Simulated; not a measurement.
Species: Po41+. Configuration: [Kr] 4d7. Calculated with a radial shooting solver on a logarithmic mesh with Libxc functionals: non-relativistic Kohn-Sham, TPSS, spin-polarised, spherical densities, point nucleus; open shells are filled with parallel spins first (spin-orbit coupling, left out, can overturn this in heavy ions); meta-GGA in the generalised Kohn-Sham scheme; relativity is left out, which matters for an element this heavy.

Normalised radial functions P(r) = r R(r), r in bohr:

| r | 4s down | 4p up | 5s down |
|---|---|---|---|
| 0.001905 | 0.2232 | 0.0116 | 0.1431 |
| 0.002461 | 0.2744 | 0.0189 | 0.1759 |
| 0.003179 | 0.3322 | 0.0306 | 0.2129 |
| 0.004107 | 0.3938 | 0.0492 | 0.2524 |
| 0.005305 | 0.4536 | 0.0779 | 0.2906 |
| 0.006908 | 0.5027 | 0.1233 | 0.3220 |
| 0.008923 | 0.5224 | 0.1886 | 0.3344 |
| 0.01153 | 0.4930 | 0.2809 | 0.3152 |
| 0.01489 | 0.3898 | 0.4037 | 0.2484 |
| 0.01923 | 0.1920 | 0.5531 | 0.1208 |
| 0.02484 | -0.1021 | 0.7091 | -0.0685 |
| 0.03209 | -0.4521 | 0.8260 | -0.2928 |
| 0.04179 | -0.7606 | 0.8238 | -0.4876 |
| 0.05398 | -0.8388 | 0.6073 | -0.5295 |
| 0.06973 | -0.5381 | 0.1254 | -0.3222 |
| 0.09007 | 0.1491 | -0.5419 | 0.1311 |
| 0.1164 | 0.9248 | -1.1043 | 0.6140 |
| 0.1503 | 1.2173 | -1.1296 | 0.7243 |
| 0.1957 | 0.5436 | -0.3236 | 0.1603 |
| 0.2528 | -0.7990 | 0.9478 | -0.7147 |
| 0.3266 | -1.8516 | 1.8643 | -0.9925 |
| 0.4218 | -1.8434 | 1.8046 | -0.1097 |
| 0.5449 | -1.0605 | 1.0480 | 1.1823 |
| 0.7039 | -0.3484 | 0.3555 | 1.5546 |
| 0.9166 | -0.0554 | 0.0598 | 0.8778 |
| 1.184 | -0.0040 | 0.0047 | 0.2369 |
| 1.529 | -0.0001 | 0.0001 | 0.0274 |
| 1.976 | 0.0000 | 0.0000 | 0.0011 |

4s down: eigenvalue -2329.0 eV, 3 radial nodes at r = 0.0229, 0.0859, 0.219 bohr, <r> = 0.376 bohr, 90 % of the charge inside 0.531 bohr. 4p up: eigenvalue -2229.6 eV, 2 radial nodes at r = 0.0734, 0.210 bohr, <r> = 0.373 bohr, 90 % of the charge inside 0.530 bohr. 5s down (empty): eigenvalue -1316.1 eV, 4 radial nodes at r = 0.0228, 0.0844, 0.205, 0.431 bohr, <r> = 0.649 bohr, 90 % of the charge inside 0.896 bohr.

Time and hardware: the run behind this took 0.12 s of wall time on one thread (processor not recorded).
